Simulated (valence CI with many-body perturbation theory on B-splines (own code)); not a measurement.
**Lv⁸⁵⁺: magnetic and hyperfine properties of the levels**

Computed by relativistic CI+MBPT: three valence electrons over a frozen Dirac-Fock core [Ar] 3d10, radial functions for each j: 11 s, 11 p, 9 d, 7 f, 5 g, 2 h, 1 i, with the one-electron correlation potential Σ1 (screened to all orders), the two-electron term Σ2, the three-electron term Σ3, Breit, model QED; selected single and double excitations, second order for the rest (own B-spline code, finite nucleus).

No measured spectrum was set against this ion. As an estimate, large intervals hold to a few tenths of a per cent, small ones and those within an open d or f shell to about a per cent. The start configuration was taken from a lighter ion of the sequence.

A/g_I is the dipole constant over the nuclear g factor μ/I (μ in nuclear magnetons, uniformly magnetised nucleus), B/Q the quadrupole constant per barn. Both hold the static response of the core; the bare values leave it out. Large factors of s and p1/2 electrons are usually good to 5 to 10 %; those of open d and f shells near neutrality can be off by tens of per cent, and small factors of p3/2, d and f electrons come from cancelling terms and can be off by a factor of two or in sign, in half-filled shells by more. B is blank for J = 1/2, where it vanishes, and for nearly pure S terms. Energies count from the lowest level.

Levels are named by their leading jj configuration (3d3/2^4 stands for four electrons in 3d with j = 3/2), which in mixed levels can hold well under half, so a name can repeat and another be missing. Letters in brackets count levels of one name in rising energy.

| Level | E (× 10³ cm⁻¹) | g | A/g_I (MHz) | A/g_I bare | B/Q (MHz/b) | B/Q bare |
| --- | --- | --- | --- | --- | --- | --- |
| (4s^2 4p1/2) J=1/2 | 0.00 | 0.641 | 1.34e+07 | 1.31e+07 |  |  |
| (4s 4p1/2^2) J=1/2 | 1772.0 | 2.009 | 2.86e+07 | 2.79e+07 |  |  |
| (4s^2 4p3/2) J=3/2 | 9641.1 | 1.318 | 351000 | 337000 | 878000 | 859000 |
| (4s 4p1/2 4p3/2) J=3/2 [a] | 11185 | 1.602 | 4750000 | 4630000 | 728000 | 712000 |
| (4s 4p1/2 4p3/2) J=5/2 | 11323 | 1.318 | 8610000 | 8400000 | 805000 | 788000 |
| (4s 4p1/2 4p3/2) J=3/2 [b] | 11485 | 1.021 | 1530000 | 1490000 | 381000 | 373000 |
| (4s 4p1/2 4p3/2) J=1/2 | 11510 | 1.308 | -1.34e+07 | -1.31e+07 |  |  |
| (4s^2 4d3/2) J=3/2 | 12263 | 0.792 | 153000 | 154000 | 175000 | 173000 |
| (4p1/2^2 4p3/2) J=3/2 | 13253 | 1.304 | 479000 | 457000 | 830000 | 813000 |
| (4s 4p1/2 4d3/2) J=3/2 [a] | 13673 | 0.514 | -1720000 | -1670000 | 159000 | 157000 |
| (4s 4p1/2 4d3/2) J=5/2 | 13811 | 1.002 | 8510000 | 8310000 | 133000 | 132000 |
| (4s^2 4d5/2) J=5/2 | 13894 | 1.186 | 95400 | 95400 | 153000 | 149000 |
| (4s 4p1/2 4d3/2) J=1/2 | 14008 | 0.425 | -1.37e+07 | -1.34e+07 |  |  |
| (4s 4p1/2 4d3/2) J=3/2 [b] | 14050 | 1.220 | 7450000 | 7270000 | 107000 | 105000 |
| (4s 4p1/2 4d5/2) J=5/2 [a] | 15451 | 1.346 | 2180000 | 2130000 | 144000 | 140000 |
| (4s 4p1/2 4d5/2) J=7/2 | 15567 | 1.223 | 6020000 | 5880000 | 87800 | 84900 |
| (4s 4p1/2 4d5/2) J=5/2 [b] | 15651 | 1.034 | 385000 | 380000 | 142000 | 138000 |
| (4s 4p1/2 4d5/2) J=3/2 | 15671 | 1.122 | -8220000 | -8020000 | 77800 | 75700 |
| (4p1/2^2 4d3/2) J=3/2 | 15697 | 0.780 | 182000 | 177000 | 169000 | 167000 |
| (4s^2 4f5/2) J=5/2 | 16483 | 0.843 | 28400 | 34800 | 52400 | 46500 |
| (4s^2 4f7/2) J=7/2 | 17027 | 1.130 | 71000 | 71900 | 57500 | 47000 |
| (4p1/2^2 4d5/2) J=5/2 | 17459 | 1.182 | -19300 | -12800 | 129000 | 125000 |
| (4s 4p1/2 4f5/2) J=5/2 [a] | 18014 | 0.691 | -1420000 | -1380000 | 49200 | 43400 |
| (4s 4p1/2 4f5/2) J=7/2 | 18136 | 0.983 | 6000000 | 5860000 | 1370 | -3460 |
| (4s 4p1/2 4f5/2) J=5/2 [b] | 18210 | 1.057 | 3800000 | 3720000 | 72600 | 67600 |
| (4s 4p1/2 4f5/2) J=3/2 | 18215 | 0.650 | -8350000 | -8150000 | 9360 | 6460 |
| (4s 4p1/2 4f7/2) J=7/2 [a] | 18590 | 1.219 | 1130000 | 1100000 | 45900 | 35600 |
| (4s 4p1/2 4f7/2) J=9/2 | 18712 | 1.172 | 4700000 | 4590000 | -13500 | -22600 |
| (4s 4p1/2 4f7/2) J=7/2 [b] | 18750 | 1.046 | 296000 | 294000 | 87500 | 77800 |
| (4s 4p1/2 4f7/2) J=5/2 | 18773 | 1.067 | -5820000 | -5670000 | 15300 | 7900 |
| (4p1/2^2 4f5/2) J=5/2 | 20016 | 0.841 | 46400 | 48300 | 25300 | 19900 |
| (4p1/2^2 4f7/2) J=7/2 | 20595 | 1.129 | 16800 | 23200 | 19700 | 9840 |
| (4s 4p3/2^2) J=5/2 | 20897 | 1.445 | 6030000 | 5880000 | 79800 | 78200 |
| (4s 4p3/2^2) J=1/2 | 21146 | 1.962 | 2.87e+07 | 2.80e+07 |  |  |
| (4s 4p3/2^2) J=3/2 | 21184 | 1.186 | -5300000 | -5180000 | -62300 | -61100 |
| (4p1/2 4p3/2^2) J=3/2 | 22814 | 1.447 | -2130000 | -2100000 | 17700 | 17300 |
| (4p1/2 4p3/2^2) J=5/2 | 22835 | 1.179 | 3120000 | 3040000 | 14200 | 14000 |
| (4p1/2 4p3/2^2) J=1/2 | 22959 | 0.649 | 1.35e+07 | 1.32e+07 |  |  |
| (4s 4p3/2 4d3/2) J=3/2 [a] | 23449 | 1.255 | 2570000 | 2500000 | 8520 | 7490 |
| (4s 4p3/2 4d3/2) J=1/2 [a] | 23455 | 2.175 | 1.29e+07 | 1.26e+07 |  |  |

The run behind this took 2 min on one thread of Arm Neoverse V1. The host was shared, so the time is rough.
